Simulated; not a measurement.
C4H12I2NiS2⁺, that is trans-NiI2(SMe2)2 with one electron fewer. The state is a doublet with charge 1. Geometry PBE-D4/def2-SVP; atoms count from 1.

```xyz
21

Ni    0.0194   -0.0249    0.0871
I    -0.3522    2.4189    0.0525
S     2.1136    0.0984   -0.8285
C     3.1362    0.3206    0.6607
C     2.5094    1.6336   -1.7247
H     2.8286    1.2303    1.2115
H     4.1919    0.4014    0.3352
H     3.0099   -0.5812    1.2874
H     2.4140    2.5304   -1.0858
H     3.5489    1.5074   -2.0889
H     1.8230    1.6996   -2.5888
I     0.4933   -2.4361    0.3560
S    -2.1129   -0.1587    0.9096
C    -2.6338   -1.7554    1.6136
C    -3.0447   -0.1894   -0.6554
H    -2.5146   -2.5901    0.8989
H    -3.6959   -1.6203    1.9016
H    -2.0258   -1.9344    2.5192
H    -2.7246   -1.0419   -1.2849
H    -4.1201   -0.2791   -0.4049
H    -2.8636    0.7711   -1.1713
```

In the def2 sets I takes a core potential; there is no spin–orbit coupling. Single mean-field runs in def2-TZVP are fitted with def2-universal-jkfit. The name describes the singlet; other states may take another shape.

Question: Estimate the Mulliken populations from the PBE0/def2-TZVP orbitals of the program.

Answer: 
| atom | charge (e) | spin (α − β) | d electrons |
| --- | --- | --- | --- |
| Ni1 | 0.03 | 1.00 | 8.65 |
| I2 | -0.09 | 0.06 | – |
| S3 | 0.20 | -0.06 | – |
| C4 | -0.35 | 0.00 | – |
| C5 | -0.39 | 0.00 | – |
| H6 | 0.18 | 0.00 | – |
| H7 | 0.19 | 0.00 | – |
| H8 | 0.19 | 0.00 | – |
| H9 | 0.18 | 0.00 | – |
| H10 | 0.19 | 0.00 | – |
| H11 | 0.19 | 0.00 | – |
| I12 | -0.09 | 0.06 | – |
| S13 | 0.20 | -0.06 | – |
| C14 | -0.40 | 0.00 | – |
| C15 | -0.35 | 0.00 | – |
| H16 | 0.18 | 0.00 | – |
| H17 | 0.19 | 0.00 | – |
| H18 | 0.19 | 0.00 | – |
| H19 | 0.18 | 0.00 | – |
| H20 | 0.19 | 0.00 | – |
| H21 | 0.19 | 0.00 | – |
Mulliken values depend strongly on the basis.

Question: Where does the spin sit?

Answer: Summed by element: Ni 1.00, I 0.13, S -0.12, C 0.00, H -0.01, of 1 unpaired in all. Largest on single atoms: Ni1 1.00, I2 0.06, I12 0.06.

Question: And the Mayer bond orders between heavy atoms (over 0.3)?

Answer: Ni1–I2 1.05 (2.47 Å); Ni1–S3 0.69 (2.29 Å); Ni1–I12 1.05 (2.47 Å); Ni1–S13 0.69 (2.29 Å); S3–C4 0.98 (1.82 Å); S3–C5 0.99 (1.82 Å); S13–C14 0.99 (1.82 Å); S13–C15 0.97 (1.82 Å).
